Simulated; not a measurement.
Species: the uranium ion U8+. Configuration: [Hg] 6p4 (the NIST ground configuration).

All-electron calculation, non-relativistic Kohn-Sham, TPSS, spin-polarised, spherical densities, point nucleus; open shells are filled with parallel spins first (spin-orbit coupling, left out, can overturn this in heavy ions); meta-GGA in the generalised Kohn-Sham scheme; relativity is left out, which matters for an element this heavy. Program: a radial shooting solver on a logarithmic mesh with Libxc functionals.

Energy parts (hartree):
part                       energy
total                 -25653.4224
kinetic                25648.5053
electron-nucleus      -60512.0851
Hartree                 9640.6006
exchange-correlation    -430.4432

Orbitals (lengths in bohr, moments of r in powers of bohr; <r^-3> diverges for s and p1/2):
| orbital | occ. | eigenvalue (hartree) | <r^-3> |
|---|---|---|---|
| 1s up | 1 | -3697.582 | - |
| 1s down | 1 | -3697.578 | - |
| 2s up | 1 | -644.4379 | - |
| 2s down | 1 | -644.4365 | - |
| 2p up | 3 | -623.4236 | 28120 |
| 2p down | 3 | -623.4206 | 28120 |
| 3s up | 1 | -165.4307 | - |
| 3s down | 1 | -165.4287 | - |
| 3p up | 3 | -155.1899 | 6363 |
| 3p down | 3 | -155.1871 | 6363 |
| 3d up | 5 | -136.1279 | 1157 |
| 3d down | 5 | -136.1251 | 1157 |
| 4s up | 1 | -44.77404 | - |
| 4s down | 1 | -44.77095 | - |
| 4p up | 3 | -40.04527 | 1640 |
| 4p down | 3 | -40.04157 | 1640 |
| 4d up | 5 | -31.25776 | 273.6 |
| 4d down | 5 | -31.25344 | 273.6 |
| 4f up | 7 | -19.12240 | 70.24 |
| 4f down | 7 | -19.11761 | 70.25 |
| 5s up | 1 | -12.86328 | - |
| 5s down | 1 | -12.85382 | - |
| 5p up | 3 | -11.02257 | 395.1 |
| 5p down | 3 | -11.01281 | 394.7 |
| 5d up | 5 | -7.79627 | 56.14 |
| 5d down | 5 | -7.78274 | 56.28 |
| 6s up | 1 | -4.72448 | - |
| 6s down | 1 | -4.63912 | - |
| 6p up | 3 | -4.10123 | 93.09 |
| 6p down | 1 | -4.01512 | 93.53 |

The highest occupied level is 6p down at -109.26 eV. The spin density at the nucleus is -0.958 e/bohr^3 (1s -0.132, 2s 0.073, 3s 0.125, 4s 0.116, 5s 0.587, 6s -1.727).

Time and hardware: the run behind this took 0.23 s on one thread (processor not recorded).
